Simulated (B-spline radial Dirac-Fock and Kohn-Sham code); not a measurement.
Compton profile of Th

System: atomic thorium, configuration [Rn] 5f1 6d2 7s1 (an excited configuration).

The run's input, task.json:

```json
{"items": [{
  "Z": 90,
  "q": 0,
  "cfg": [[1, 0, 2], [2, 0, 2], [2, 1, 6], [3, 0, 2], [3, 1, 6], [3, 2, 10], [4, 0, 2], [4, 1, 6], [4, 2, 10], [4, 3, 14], [5, 0, 2], [5, 1, 6], [5, 2, 10], [5, 3, 1], [6, 0, 2], [6, 1, 6], [6, 2, 2], [7, 0, 1]],
  "A": 232,
  "rrms": 5.7848,
  "do": ["scatter"],
  "s": [0.0, 0.05, 0.1, 0.15, 0.2, 0.25, 0.3, 0.35, 0.4, 0.45, 0.5, 0.6, 0.7, 0.8, 0.9, 1.0, 1.1, 1.2, 1.4, 1.6, 1.8, 2.0, 2.5, 3.0, 3.5, 4.0, 5.0, 6.0],
  "pz": [0, 0.1, 0.14, 0.2, 0.28, 0.39, 0.55, 0.77, 1.1, 1.5, 2.1, 3.0, 4.2, 5.9, 8.3, 12.0, 16.0, 23.0, 32.0, 45.0, 64.0],
  "hv_scatter": [2000, 5000, 8047.8, 17479.3, 20000, 50000, 200000, 500000]
}]}
```

Run with: `python xray_run.py task.json out`

Level of theory: the impulse approximation on relativistic Hartree-Fock (Dirac-Fock) wave functions, averaged over the configuration; an atomic code on a B-spline grid. pz is in atomic units of momentum; subshell profiles are per electron, for a selection of subshells; open shells are spread over both j values by their weights.

```csv
pz,J total,J 2p3/2,J 5d3/2,J 6d3/2,J 7s1/2
0.2,12.29,0.0156,0.153,0.622,1.03
0.28,11.68,0.0156,0.153,0.610,0.567
0.39,11.00,0.0156,0.153,0.565,0.208
0.55,10.14,0.0156,0.153,0.448,0.0810
0.77,8.896,0.0156,0.153,0.272,0.0737
1.1,7.228,0.0156,0.151,0.103,0.0344
1.5,6.006,0.0156,0.145,0.0268,0.00811
2.1,5.043,0.0156,0.123,0.00574,0.00479
3,3.831,0.0156,0.0715,0.00474,0.00233
4.2,2.769,0.0156,0.0223,0.00196,0.000524
5.9,2.106,0.0156,0.00590,0.000364,0.000398
8.3,1.414,0.0154,0.00497,0.000282,8.32e-05
12,0.7709,0.0149,0.00136,8.20e-05,5.07e-05
16,0.4605,0.0137,0.000395,2.23e-05,1.68e-05
23,0.2199,0.0107,0.000324,1.81e-05,5.13e-06
32,0.1013,0.00652,0.000128,7.21e-06,2.92e-06
45,0.04132,0.00267,2.31e-05,1.31e-06,< 1e-6
64,0.01554,0.000670,2.37e-06,< 1e-6,< 1e-6
```

Q: What is the peak value J(0), and which subshell contributes most to it?

A: J(0) = 13.36. The 7s1/2 subshell gives the largest part, 15 %.

Mean momentum ⟨p⟩ by subshell (a.u.): 1s1/2 107, 2s1/2 38.0, 2p1/2 49.4, 2p3/2 40.3, 3s1/2 18.9, 3p1/2 22.5, 3p3/2 19.8, 3d3/2 23.8, 3d5/2 22.9, 4s1/2 10.1, 4p1/2 11.3, 4p3/2 10.2, 4d3/2 11.4, 4d5/2 11.1, 4f5/2 12.0, 4f7/2 11.9, 5s1/2 4.90, 5p1/2 5.27, 5p3/2 4.75, 5d3/2 4.76, 5d5/2 4.60, 5f5/2 3.06, 5f7/2 2.97, 6s1/2 2.04, 6p1/2 2.06, 6p3/2 1.78, 6d3/2 1.14, 6d5/2 1.08, 7s1/2 0.548.

Values without a named source are computed, but for edge energies of neutral atoms, which are taken from tables.
